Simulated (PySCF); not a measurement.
## Finite-field polarisability of K⁻ (potassium, charge -1)

[Ar] 4s2, closed-shell 1S. All numbers are calculated (PySCF 2.14, the spin-free X2C one-electron Hamiltonian (Gaussian nucleus), in dyall-acv3z (25s18p7d3f, 135 functions)). Frozen: [Ne]. Energy changes in a uniform field (μhartree):

```csv
axis,F (au),HF,MP2,CCSD,CCSD(T)
x,0.00028,-98.034,-61.634,-62.193,-61.340
x,0.00056,-394.124,-252.365,-251.012,-247.830
```

Q: Derive α along x at CCSD(T) from the two fields.

A: With ΔE = −αF²/2 − γF⁴/24, α = −(16 ΔE(F) − ΔE(2F))/(6F²) = 1560 bohr³.

Q: And the mean polarisability at each level?

A: HF 2497, MP2 1560, CCSD 1582, CCSD(T) 1560 bohr³.

The polarisability of an anion needs two sets of diffuse s and p functions; this basis lacks them, so these values show the method and not the converged property.
